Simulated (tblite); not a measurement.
Compound: C2H3F2Ga.
Numbering: `[F:1]/[CH:2]=[CH:3]\[GaH:4][F:5]` (hydrogens: H6 on C2; H7 on C3; H8 on Ga4)

Computed with GFN2-xTB (tblite), gas phase: L-BFGS steps from a force-field or distance-geometry start until the largest atomic force falls under 0.01 eV/Å.

Step 1: E = -448.4910 eV
```
atom  x, y, z in Å  |  force x, y, z in eV/Å
F1      0.9570    1.6088    0.3308   -0.004  -0.676  -0.231
C2      1.3504    0.3322    0.0736    0.685   0.130   0.199
C3      0.5005   -0.6162   -0.2318   -0.304  -0.593  -0.435
Ga4    -1.3920   -0.1248   -0.3044   -0.972   0.036   1.671
F5     -2.3392   -0.5746    1.2745    0.626   0.130  -1.021
H6      2.4161    0.1303    0.1508    0.042   0.597   0.169
H7      0.8526   -1.6220   -0.4275    0.186   0.065   0.077
H8     -2.3363    0.8758   -0.8905   -0.259   0.311  -0.430
```

Step 2: E = -448.6708 eV
```
atom  x, y, z in Å  |  force x, y, z in eV/Å
F1      0.9562    1.5745    0.3186   -0.069  -0.120  -0.046
C2      1.3783    0.3110    0.0775   -1.188   0.102  -0.124
C3      0.5051   -0.6180   -0.2468   -0.404  -0.481  -0.191
Ga4    -1.4524   -0.1240   -0.2110    0.423   0.496   0.046
F5     -2.3034   -0.5664    1.2159   -0.171  -0.254   0.319
H6      2.4102    0.1650    0.1596    1.387   0.149   0.203
H7      0.8659   -1.6260   -0.4246    0.044   0.063   0.015
H8     -2.3509    0.8933   -0.9138   -0.021   0.045  -0.223
```

Problem. Estimate the geometry and energy of step 3. (The exact step hangs on the optimiser's Hessian estimate; all steps are aligned on step 2, rigid shifts and turns removed.)

Solution. E = -448.7045 eV, largest force 0.717 eV/Å
```
atom  x, y, z in Å  |  force x, y, z in eV/Å
F1      0.9553    1.5737    0.3182   -0.169  -0.045  -0.042
C2      1.3631    0.3115    0.0757    0.188  -0.008   0.010
C3      0.5009   -0.6226   -0.2485   -0.506  -0.463  -0.210
Ga4    -1.4465   -0.1181   -0.2120    0.248   0.440   0.160
F5     -2.3060   -0.5696    1.2207   -0.096  -0.206   0.194
H6      2.4268    0.1663    0.1619    0.283   0.264   0.105
H7      0.8663   -1.6254   -0.4245    0.067  -0.029  -0.002
H8     -2.3510    0.8936   -0.9161   -0.015   0.047  -0.215
```

The energy changes by -0.0336 eV. The first-order estimate −F·Δx gives -0.0552 eV and the mean of the old and new forces, exact on a quadratic surface, -0.0343 eV. The step makes an angle of 7° with the force vector and moves no atom by more than 0.017 Å.

What follows is the cost of the whole relaxation. Time: 0.12 s of wall time. Hardware: one thread, AMD EPYC 9B45 (x86_64), shared host with 96 logical CPUs at a one-minute load of 5.1.
